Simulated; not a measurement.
Energy difference 2 R1 → P1, each structure at its B3LYP-D3(BJ)/def2-TZVP stationary point, reached from a drawn start (curvature not checked).
P1, H6N2 (SMILES N.N) (charge 0, multiplicity 1, Z-matrix in Å and degrees):
```
N
H 1 1.0135
H 1 1.0135 2 107.28
H 1 1.0157 2 107.72 3 -115.68
H 4 2.1251 1 98.14 2 -122.58
N 5 1.0157 4 98.15 1 180.00
H 6 1.0135 5 107.72 4 122.58
H 6 1.0135 7 107.28 5 -115.68
```
R1: NH3 (SMILES N), charge 0, multiplicity 1.

P less R. No zero-point or thermal terms. One arrangement of each flexible species, with no search for the lowest. No counterpoise correction.

Correlated levels freeze the cores.

The values were computed with an electronic-structure code (Gaussian basis) for Hartree–Fock, density functionals and correlated methods. No computed number here is a measurement.

Total energies in hartree:

| structure | PBE/def2-TZVPPD | B3LYP/def2-TZVPPD | CCSD(T)/aug-cc-pVQZ |
|---|---|---|---|
| P1 | -113.029937 | -113.184168 | -112.996418 |
| R1 | -56.512626 | -56.590291 | -56.495694 |

**Question.** Work out the reaction energy at each level in kcal/mol (1 hartree = 627.50947 kcal/mol), and say how far PBE/def2-TZVPPD lies from CCSD(T)/aug-cc-pVQZ.

**Answer.** 
- PBE/def2-TZVPPD: (-113.029937) − 2 × (-56.512626) = -0.004685 hartree = -2.94 kcal/mol
- B3LYP/def2-TZVPPD: (-113.184168) − 2 × (-56.590291) = -0.003586 hartree = -2.25 kcal/mol
- CCSD(T)/aug-cc-pVQZ: (-112.996418) − 2 × (-56.495694) = -0.005030 hartree = -3.16 kcal/mol
PBE/def2-TZVPPD less CCSD(T)/aug-cc-pVQZ: 0.22 kcal/mol. CCSD(T)/aug-cc-pVQZ is the level counted from, the highest shown, and no exact or measured value.

The program is a code for electronic structure.
